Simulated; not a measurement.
Caution, from a PySCF single point (PBE-D3(BJ)/def2-TZVPD) at this geometry: the highest occupied level lies above zero, so the state may not be bound.

Species: C$_{2}$H$_{2}$N, SMILES `[CH2-]C#N` (charge -1, multiplicity 1).

**Question.** Give a relaxed geometry from PBE-D3(BJ)/def2-TZVPD in the unnamed code.

**Answer.** the end point of this relaxation (outside a Z-matrix the atoms follow the SMILES, hydrogens last).
Cartesian coordinates (Å) in one orientation:
```xyz
5

C     -0.591     0.028    -0.099
C      0.798     0.004    -0.137
N      1.989    -0.003    -0.106
H     -1.083     0.860    -0.613
H     -1.103    -0.935    -0.203
```
